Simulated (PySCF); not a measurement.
**How methods differ on the ionisation energy of Fr⁶⁶⁺**

Fr⁶⁶⁺ [Ar] 3d3 [3d3/2^3, M_J = 3/2] → Fr⁶⁷⁺ [Ar] 3d2 [3d3/2^2, M_J = 2], as a difference of total energies. Calculation: PySCF 2.14, in an uncontracted even-tempered set (15 s from 23 bohr⁻², ratio 2.8; 13 p from 29 bohr⁻², ratio 2.8; 8 d from 29 bohr⁻², ratio 2.8; 3 f from 93 bohr⁻², ratio 3); the two-component X2C-1e Hamiltonian. Correlated levels: [Ne] frozen; the 72 highest virtual spinors dropped. "Screened" scales the spin-orbit matrix elements by Boettger's factors to mimic the two-electron term; Breit and QED terms are absent.

```json
{"method": "GHF (spin-free)", "ionisation energy (eV)": "7595.8"}
{"method": "GMP2 (spin-free)", "ionisation energy (eV)": "7595.5"}
{"method": "GHF (screened spin-orbit)", "ionisation energy (eV)": "7674.6"}
{"method": "GMP2 (screened spin-orbit)", "ionisation energy (eV)": "7675.4"}
```

Breit and QED terms and the two-electron picture change are absent.

The spin-free rows relax to the high-spin LS determinant and lack the spin-orbit shift.

The labels give the starting determinants; with spin-orbit coupling the two ends relaxed to ⟨J²⟩ = 3.75, ⟨L²⟩ = 7.52, ⟨S²⟩ = 2.11 and ⟨J²⟩ = 6.00, ⟨L²⟩ = 10.10, ⟨S²⟩ = 1.58.

For comparison: 7670 ± 40 eV (theoretical estimate listed by NIST; NIST Atomic Spectra Database, ionization energies).
